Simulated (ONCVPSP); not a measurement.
## Fm (Z = 100): ONCV pseudisation with PBEsol, scalar-relativistic reference atom.

- Element: fermium
- Generator: ONCVPSP 4.0.1
- Type: optimised norm-conserving Vanderbilt (ONCV)
- Functional: PBEsol
- Relativity: scalar-relativistic
- Frozen core: [Xe] 4f14 5d10 5f11
- Valence charge: 11
- Reference configuration: 6s2 6p6 6d1 7s1.75 7p0.25
- Partial waves: 6s+7s: rc 2.25 bohr, ncon 4, nbas 8, qcut 6.3 1/bohr, 2 projectors; 6p+7p: rc 2.55 bohr, ncon 4, nbas 8, qcut 5 1/bohr, 2 projectors; 6d: rc 3.05 bohr, ncon 3, nbas 8, qcut 5 1/bohr, 2 projectors, debl 3 Ha
- Local potential: polynomial inside 1.60 bohr (lpopt 3, dvloc0 6 Ha)
- Core correction: Teter function fitted to the true core (icmod 2), fcfact 0.66

All-electron outer shells of the reference configuration (PBEsol, scalar-relativistic, ld1.x):

```csv
shell,level (eV),outermost node (bohr),outermost maximum (bohr)
5d,-142.58,0.37,0.68
6s,-64.85,0.66,1.13
6p,-28.69,0.76,1.38
5f,-10.18,0.37,0.82
7s,-5.19,1.48,3.03
6d,-1.96,0.90,2.13
7p,-1.28,1.94,4.57
```

Problem. Does the generator finish with these settings?

Solution. Yes, a potential is produced and its reference levels are reproduced.

Problem. Estimate the cutoffs (Ha) at which the residual kinetic energy of the hardest occupied pseudo-wave falls to 1 and 0.1 mHa per electron.

Solution. 12 Ha and 15 Ha.

Problem. What does a ghost test show?

Solution. No bound ghost flagged; no localised positive-energy state flagged.

Problem. Tests: 6s2 6p6 6d1 7s2 7p0; 6s2 6p6 6d1 7s1 7p0; 6s2 6p6 6d1 7s0 7p0; 6s2 6p5 6d1 7s2 7p0. Which has the largest error in its energy relative to the reference configuration, and how large is it?

Solution. 6s2 6p5 6d1 7s2 7p0, with -384 meV (all-electron minus pseudo) on +32.15 eV.

Run time: the ONCVPSP run behind this took 8.7 s of wall time on one thread (processor not recorded).
